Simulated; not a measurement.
Reactions of BFH$_{7}$NSi$_{2}$ (`B[SiH2][SiH](N)F`).

Calculated with an electronic-structure code (gas phase, PBE0-D4/def2-TZVP geometries, no zero-point term in ΔE). CBS: MP2 limit from def2 TZ/QZ plus the TZ coupled-cluster correction, frozen cores. This one scheme is used for every species. DFT in def2-TZVPP. B3LYP here is the variant with VWN-RPA as its local correlation; programs differ in this. Elements past krypton have def2 core potentials. For Ge, In outer-core shells are correlated without core-valence functions, which leaves a few kJ/mol of doubt a bond. Scalar relativity is left out up to krypton. Each species was taken in one conformer, which may not be the lowest. Close contacts that the SMILES don't draw, and that count in the energies: Cl···B 2.22 Å in `B[SiH2]CCl`.

| reaction | CCSD(T)/CBS(def2) (eV) |
| --- | --- |
| `B[SiH2][SiH](N)F` + `OBCl` → `N[SiH](F)Cl` + `B[SiH2]BO` | 0.08 |
| `B[SiH2][SiH](N)F` + `CCl` → `B[SiH2]CCl` + `N[SiH2]F` | ? |
| `B[SiH2][SiH](N)F` + `FCOC[SiH3]` → `B[SiH2]C[SiH3]` + `N[SiH](F)OCF` | -2.24 |
| `B[SiH2][SiH](N)F` + `N[SiH](F)OCF` → `N[Si@@H](F)O[Si@@H](N)F` + `B[SiH2]CF` | ? |
| `B[SiH2][SiH](N)F` + `[SiH3][SiH2][InH2]` → `N[SiH](F)[SiH2][SiH3]` + `B[SiH2][InH2]` | -0.18 |
| `B[SiH2][SiH](N)F` + `BO` → `BO[SiH2]B` + `N[SiH2]F` | ? |
| `B[SiH2][SiH](N)F` + `CC([SiH3])[SiH2]F` → `B[SiH2][SiH](C)N` + `F[SiH2]C(F)[SiH3]` | 2.43 |
| `B[SiH2][SiH](N)F` + `[CH3][GeH]([NH2])[F]` → `[BH2][GeH]([CH3])[NH2]` + `N[SiH](F)[SiH2]F` | -0.28 |
| `B[SiH2][SiH](N)F` + `F[SiH2][SiH3]` → `B[SiH2][SiH2][SiH3]` + `N[SiH](F)F` | -0.59 |
| `B[SiH2][SiH](N)F` + CH₃OH → `B[SiH2]OC` + `N[SiH2]F` | -0.89 |

**Question.** Fill in the missing values. (An estimate is asked.)

**Answer.** The calculation gave: `B[SiH2][SiH](N)F` + `CCl` → `B[SiH2]CCl` + `N[SiH2]F`: +0.09 eV; `B[SiH2][SiH](N)F` + `N[SiH](F)OCF` → `N[Si@@H](F)O[Si@@H](N)F` + `B[SiH2]CF`: -1.69 eV; `B[SiH2][SiH](N)F` + `BO` → `BO[SiH2]B` + `N[SiH2]F`: -0.82 eV.

Largest T1 diagnostic: 0.016, for `B[SiH2]BO`.

Wall times of runs on species here (5 to 15 atoms): PBE0-D4/def2-TZVPP single point (28 runs), 0.65 to 19 s each on 2 to 4 threads; PBE0-D4/def2-TZVP relaxation (28 runs), 3.9 to 86 s each on 2 to 4 threads, plus one NVIDIA H100 GPU for one of the runs; CCSD(T)/def2-TZVPP single point (28 runs), 2.5 s to 17 min each on 2 to 4 threads, plus one NVIDIA H100 GPU for 2 of the runs; PBE0-D4/def2-TZVP vibrational analysis (19 runs), 13 s to 4.3 min each on 2 to 4 threads. They ran on various AMD EPYC, Arm Neoverse and Intel Xeon processors (where recorded). Some hosts and some GPUs were shared with other jobs. The program was a development build.
